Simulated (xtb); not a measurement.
The xtb input:
```
$ xtb mol.xyz --gfn 1 --chrg 2 --uhf 2 --json

# file mol.xyz
14

C     -0.35803721     1.42919133    -0.66345402
C     -0.01241224    -0.07450110    -0.33139039
C      1.31357077    -0.40822820    -0.97257391
C     -1.17741942    -0.93407452    -0.76105632
Cl     0.12768531    -0.02109610     1.45127205
H     -0.46140612     1.48330987    -1.74626188
H     -1.29077598     1.72560022    -0.19253743
H      0.43992807     2.09095065    -0.33949680
H      2.11353085     0.25924918    -0.65572346
H      1.62046295    -1.41998125    -0.69775470
H      1.22826438    -0.35729178    -2.05588240
H     -1.29587609    -0.89013610    -1.84154992
H     -2.11539944    -0.63347510    -0.29663208
H     -1.00359029    -1.97391709    -0.47493833
```

Task: Give the total energy at the level GFN1-xTB (xtb 6.7.1).

Result: -16.2436 Eh

Task: Estimate the Mulliken partial charges in atom order that GFN1-xTB returns for this input.

Result: C1 -0.03, C2 0.15, C3 -0.06, C4 -0.06, Cl5 0.63, H6 0.16, H7 0.14, H8 0.14, H9 0.14, H10 0.17, H11 0.15, H12 0.15, H13 0.14, H14 0.17
